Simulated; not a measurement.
The numbers below are computed, except where a source is named.
Exchange energies: the exact (Fock) value of the Kohn-Sham orbitals and density-functional approximations, as 100 (|E| - |E exact|)/|E exact|, negative where the magnitude is too small. Species: Bk4+ [Rn] 5f7; No2+ [Rn] 5f14; Cr [Ar] 3d5 4s1. Level of theory: non-relativistic Kohn-Sham, exchange-only B88, spin-polarised, spherical densities, point nucleus (a radial shooting solver on a logarithmic mesh with Libxc functionals). Every spin shell is full or empty, so the densities are truly spherical. Functionals are evaluated on that one density, not self-consistently.

| functional | Bk4+ | No2+ | Cr |
|---|---|---|---|
| exact (hartree) | -469.217 | -511.455 | -47.5849 |
| LDA | -3.50 | -3.36 | -6.41 |
| B88 | +0.04 | +0.09 | +0.36 |
| PBEsol | -1.68 | -1.59 | -2.69 |
| revPBE | -0.27 | -0.22 | +0.14 |
| RPBE | -0.24 | -0.20 | +0.24 |
| PW91 | +0.02 | +0.07 | +0.29 |
| SOGGA | -1.68 | -1.59 | -2.71 |
| B86b | -0.03 | +0.02 | +0.41 |
| G96 | +0.46 | +0.52 | +0.54 |
| SCAN | -0.01 | +0.02 | +0.53 |
| r2SCAN | -0.23 | -0.21 | +0.24 |
| MS2 | -0.69 | -0.65 | +0.12 |
| MVS | +0.03 | +0.06 | +0.12 |

Cost: 3 timed runs behind this needed 0.16 to 0.33 s of wall time each, on one thread (processor not recorded).
